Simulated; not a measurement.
Program: an electronic-structure code.

input.yaml

```yaml
crystal:
  periodic: [false, false, false]
  atoms:
    - { symbol: W, position_ang: [0.0, 0.0, -0.052397] }
    - { symbol: F, position_ang: [0.0, 0.0, 1.832229] }
    - { symbol: Cl, position_ang: [2.318191, 0.0, 0.009295] }
    - { symbol: Cl, position_ang: [0.0, 2.318191, 0.009295] }
    - { symbol: Cl, position_ang: [-2.318191, 0.0, 0.009295] }
    - { symbol: Cl, position_ang: [0.0, -2.318191, 0.009295] }
    - { symbol: Cl, position_ang: [0.0, 0.0, -2.357012] }
basis:
  gaussian: { orbitals: def2-SVP }
hamiltonian:
  xc: pbe
md:
  timestep: 2.0
  n_steps: 25
  ensemble: nve
  temperature: 1500.0
  initial_velocities: maxwell_boltzmann
  seed: 636677
  masses: [{ species: W, mass: 0.0 }]
```

Command:

```bash
$ dft run input.yaml --threads 4 --pin off --max-ram 5120MiB --backend cpu --events-out ev --progress --plain --runs-dir out
```

Q: Does this input run?

A: The input was rejected before any iteration.

```
Error: invalid value for `md.masses[].mass`: must be finite and > 0; got 0 u
```

Run time: the PBE/def2-SVP dynamics run behind this (7 atoms in its input) lasted 0.02 s of wall time on 4 threads of Arm Neoverse V2. The host was shared, so the time is rough. The program was a development build.
